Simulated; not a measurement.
Consider the formal exchange of groups at the Si–C bond: `N=C([SiH3])I` + `[CH3][Al]([NH2])[OH]` → `[NH2][Al]([OH])[CH2][SiH3]` + `N=CI`.

Computed with an electronic-structure code on PBE0-D4/def2-TZVP structures; ΔE is electronic, products minus reactants. CCSD(T)/CBS is the MP2 limit (def2-TZVPP, def2-QZVPP) plus CCSD(T) − MP2 in def2-TZVPP, frozen cores. Functionals use def2-TZVPP. B3LYP here is the variant with VWN-RPA as its local correlation; programs differ in this. HSE06 is defined as in plane-wave codes. def2 core potentials past Kr. For I outer-core shells are correlated without core-valence functions, which leaves a few kJ/mol of doubt a bond. Each species was taken in one conformer, which may not be the lowest.

```csv
level,ΔE (kJ/mol),difference from CCSD(T)/CBS
r2SCAN-D4,-6.4,-0.2
PBE0-D4,-9.2,-3.0
B3LYP-D4,-4.1,2.1
BHLYP-D4,-8.2,-2.0
PBE-QIDH,-10.7,-4.5
B3LYP,-5.0,1.2
r2SCANh,-7.7,-1.5
HSE06,-9.1,-2.9
RPA@PBE/def2-TZVPP,-8.3,-2.1
MP2/def2-SVP,-10.5,-4.3
CCSD/def2-SVP,-12.4,-6.2
MP2/def2-TZVPP,-7.2,-1.0
SCS-MP2/def2-TZVPP,-8.1,-1.9
CCSD/def2-TZVPP,-11.1,-4.9
MP2/def2-QZVPP,-5.6,0.6
CCSD/CBS(def2),-8.4,-2.2
CCSD(T)/CBS,-6.2,0
```

Largest T1 diagnostic among the species: 0.012.

From BLYP to BHLYP (50 % exact exchange), in def2-TZVPP and without D4, ΔE moves by −8.9 kJ/mol. At CCSD(T), def2-SVP lies −4.6 kJ/mol from the extrapolated value and def2-TZVPP −2.7 kJ/mol.

CCSD(T)/CBS has its own doubt, a few kJ/mol and more with outer-core shells, so smaller differences from it don't rank the levels.

Wall times of runs on species here (5 to 13 atoms): PBE0-D4/def2-TZVPP single point (4 runs), 1.4 to 4 s each; B3LYP-D4/def2-TZVPP single point (4 runs), 1.8 to 6.5 s each; MP2/def2-QZVPP single point (4 runs), 6 to 37 s each; PBE0-D4/def2-TZVP vibrational analysis (4 runs), 35 s to 3.4 min each. They ran on 2 to 4 threads of Arm Neoverse V1 or Arm Neoverse V2 (where recorded). Some hosts were shared, and the program was a development build.
